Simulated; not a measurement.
The numbers below are computed, except where a source is named.
Species: Np V. Configuration: [Rn] 5f3. Code: a radial shooting solver on a logarithmic mesh with Libxc functionals. Model: Dirac Kohn-Sham, PBE, spin-unpolarised, spherical densities, point nucleus; open shells are shared between the two j in proportion to 2j + 1; speed of light set to 411.108 atomic units (3 times the physical value, a model run).

Normalised radial functions P(r) = r R(r) (large component), r in bohr:

r            5d3/2    6s1/2
0.0008379   0.0000   0.0290
0.001301    0.0000   0.0426
0.00202     0.0001   0.0609
0.003137    0.0004   0.0834
0.00487     0.0013   0.1061
0.007562    0.0043   0.1185
0.01174     0.0140   0.0996
0.01823     0.0423   0.0244
0.02831     0.1150  -0.1038
0.04395     0.2637  -0.1897
0.0677      0.4523  -0.0637
0.1051      0.4511   0.2248
0.1632     -0.0729   0.1333
0.2534     -0.6953  -0.3420
0.3935     -0.1949  -0.0209
0.611       1.0300   0.5401
0.9487      1.1281  -0.2787
1.473       0.3993  -0.9736
2.287       0.0456  -0.4977
3.552       0.0011  -0.0678
5.514       0.0000  -0.0016

5d3/2: eigenvalue -149.75 eV, 2 radial nodes at r = 0.156, 0.422 bohr, <r> = 0.853 bohr, 90 % of the charge inside 1.24 bohr. 6s1/2: eigenvalue -73.584 eV, 5 radial nodes at r = 0.0200, 0.0748, 0.184, 0.398, 0.855 bohr, <r> = 1.58 bohr, 90 % of the charge inside 2.23 bohr.

Time and hardware: the run behind this took 0.22 s of wall time on one thread (processor not recorded).
